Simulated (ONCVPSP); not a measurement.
**Hardness and transferability of assorted potentials**

Generated with ld1.x 7.5 (TM, RRKJ, ultrasoft, PAW), atompaw 4.2 or ONCVPSP 4.0.1. The cutoff is in Ry: for ld1.x and atompaw files where the sum of valence levels is converged to 10 mRy in a Bessel basis, for ONCV files where the hardest occupied wave has 1 mHa per electron of residual kinetic energy. The error is the largest all-electron minus pseudo excitation energy over each file’s own test configurations (ionisations up to +4, promotions, holes and added fractions of an electron), all of which were solved. The labels leave out finer settings (local radius, basis sizes, second energies), which also bear on the numbers. Spin-polarised tests are not counted. The rows are a selection from randomly drawn settings: files with unsolved tests, undetermined cutoffs or missed reference levels are left out.

A true bound ghost makes a file unfit for plane-wave use even where its test errors are small: the radial tests pick states by their node count and pass the ghost by.

| element | potential | cutoff (Ry) | largest error (meV) | bound ghosts |
| --- | --- | --- | --- | --- |
| Be | ONCV, PBEsol, scalar-relativistic, rc 0.85/0.80 (sp), local smoothed, core correction no, reference 1s2 2s2, qcut 11.8/10.8, projectors 2/2 | 118 | +5.3 | none |
| K | ONCV, PBEsol, scalar-relativistic, rc 2.74/1.38/2.68 (spd), local smoothed, core correction yes, reference 3s2 3p6 4s1, qcut 4.3/6.9/3.6, projectors 2/2/2 | 23 | -272 | none |
| Ca | ONCV, LDA (Perdew-Zunger), scalar-relativistic, rc 1.55/1.65/1.40 (spd), local smoothed, core correction yes, reference 3s2 3p6 4s1, qcut 10.3/10.3/6.5, projectors 2/3/2 | 62 | -0.2 | none |
| Kr | ONCV, PBEsol, scalar-relativistic, rc 0.70/0.40/0.65 (spd), local smoothed, core correction yes, reference 3s2 3p6 3d10 4s2 4p6, qcut 22.3/39.8/29.4, projectors 2/2/1 | 1137 | -86 | p |
| Ag | ONCV, LDA (Perdew-Wang 92), fully relativistic, rc 2.55/1.50/1.80 (spd), local smoothed, core correction no, reference 4p6 4d10 5s1, qcut 3.1/9.4/7.9, projectors 2/2/2 | 64 | -92 | s |
| Np | ONCV, BLYP, fully relativistic, rc 2.35/2.75/3.85/1.60 (spdf), local smoothed, core correction no, reference 5f4 6s2 6p6 6d1.5 7s1.5, qcut 5.3/5.6/4.2/9.8, projectors 2/2/3/1 | 81 | -77 | s |

(1) Fill in the row for Ag: ONCV, LDA (Perdew-Wang 92), scalar-relativistic, rc 2.60/2.20/1.85 (spd), local smoothed, core correction no, reference 4d10 5s1, qcut 2.4/3.4/7.2, projectors 1/2/2.

(2) Fill in the row for N: ONCV, LDA (Perdew-Wang 92), scalar-relativistic, rc 1.00/1.85/1.75 (spd), local smoothed, core correction no, reference 2s2 2p2, qcut 5/5.7/4.6, projectors 2/2/2.

## Answers

(1) cutoff 44 Ry, largest error -63 meV, bound ghosts: none.

(2) cutoff 278 Ry, largest error +2599 meV, bound ghosts: none.

Cost: 8 timed runs behind this took 2.4 to 12 s of wall time each (median 3.8 s), on one thread (processor not recorded).
